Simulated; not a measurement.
All-electron atom: Am IV in [Rn] 5f4 6d1 7s1 (not the ground configuration).

All-electron calculation, Dirac Kohn-Sham, LDA (Slater exchange, Perdew-Wang correlation), spin-unpolarised, spherical densities, finite nucleus; open shells fill j = l - 1/2 first; Fermi nuclear charge, rms radius 5.9048 fm. Program: a radial shooting solver on a logarithmic mesh with Libxc functionals.

Energy parts (hartree):
total: -30478.9484
kinetic: 37926.9786
electron-nucleus: -79105.3538
Hartree: 11190.8044
exchange-correlation: -491.3776

Orbitals (lengths in bohr, moments of r in powers of bohr; <r^-3> diverges for s and p1/2):
orbital,occ.,eigenvalue (hartree),<1/r>,<r^-3>,<r^4>
1s1/2,2,-4594.645,129.7,-,1.656e-07
2s1/2,2,-870.0103,33.04,-,0.00002208
2p1/2,2,-841.2188,33.06,-,0.00001246
2p3/2,4,-676.2425,23.65,39710,0.00002485
3s1/2,2,-222.9980,11.98,-,0.0007843
3p1/2,2,-209.5976,11.91,-,0.0006590
3p3/2,4,-171.2724,9.412,9984,0.001089
3d3/2,4,-149.7880,9.319,1784,0.0006828
3d5/2,6,-142.1469,8.832,1346,0.0007869
4s1/2,2,-58.93660,5.145,-,0.01566
4p1/2,2,-52.78934,5.041,-,0.01577
4p3/2,4,-42.62296,4.181,2682,0.02481
4d3/2,4,-32.77120,4.006,453.1,0.02550
4d5/2,6,-30.92024,3.835,332.3,0.02883
4f5/2,6,-17.94274,3.582,83.78,0.02897
4f7/2,8,-17.44676,3.518,78.07,0.03073
5s1/2,2,-14.41115,2.314,-,0.2686
5p1/2,2,-11.94690,2.205,-,0.3159
5p3/2,4,-9.41813,1.883,665.1,0.4998
5d3/2,4,-5.77568,1.667,95.00,0.7979
5d5/2,6,-5.39455,1.602,68.68,0.9113
6s1/2,2,-3.16682,1.003,-,5.685
6p1/2,2,-2.40275,0.9036,-,8.502
6p3/2,4,-1.93591,0.7726,119.2,14.39
5f5/2,4,-1.47768,1.138,9.412,4.578
5f7/2,0,-1.42442,1.113,8.612,5.009
6d3/2,1,-1.03302,0.5749,11.16,46.83
6d5/2,0,-0.98886,0.5523,7.948,53.83
7s1/2,1,-0.95288,0.4305,-,132.7

The highest occupied level is 7s1/2 at -25.929 eV. The configuration is held as typed, so some empty levels lie below it. The density falls to 0.001 e/bohr^3 at r = 4.13 bohr.

The run behind this took 0.27 s on one thread (processor not recorded).
